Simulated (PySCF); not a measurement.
Someone meant to run BLYP/6-31G, TDA (PySCF) on C₃H₈N, doublet, geometry from GFN2-xTB.

The PySCF input:
```python
from pyscf import gto, scf, dft, tdscf

mol = gto.Mole()
mol.atom = '''
    C     1.341791    0.824817    0.333674
    C     0.803040   -0.325119   -0.438862
    N    -0.579912   -0.483520   -0.584170
    C    -1.456909   -0.138659    0.507845
    H     1.044644    0.774975    1.383040
    H     2.427855    0.811949    0.287835
    H     1.000158    1.793817   -0.055895
    H     1.365356   -0.683104   -1.285854
    H    -0.819063   -1.366454   -1.017383
    H    -1.278509   -0.736502    1.412678
    H    -2.488411   -0.288548    0.190895
    H    -1.320175    0.912274    0.757929
'''
mol.basis = '6-31g'
mol.charge = 0
mol.spin = 1
mol.verbose = 3
mol.build()

mf = dft.UKS(mol)
mf.xc = 'blyp'
mf.kernel()
td = mf.TDDFT_TDA()
td.nstates = 5
td.kernel()
td.analyze()
```

Output, abridged:

```
converged SCF energy = -173.676108097998  <S^2> = 0.75185004  2S+1 = 2.0018492
Traceback (most recent call last):
  File "input.py", line 27, in <module>
  File "site-packages/pyscf/scf/hf.py", line 1813, in __getattr__
AttributeError: 'UKS' object has no attribute 'TDDFT_TDA'
```

Question: Find the mistake and give the fix.

Answer: The class name is misspelt. The run stops with an error: `AttributeError: 'UKS' object has no attribute 'TDDFT_TDA'`. Mend: TDA.
```diff
 mf.kernel()
-td = mf.TDDFT_TDA()
+td = mf.TDA()
 td.nstates = 5
```
The mended run converges to -173.67611 Eh.
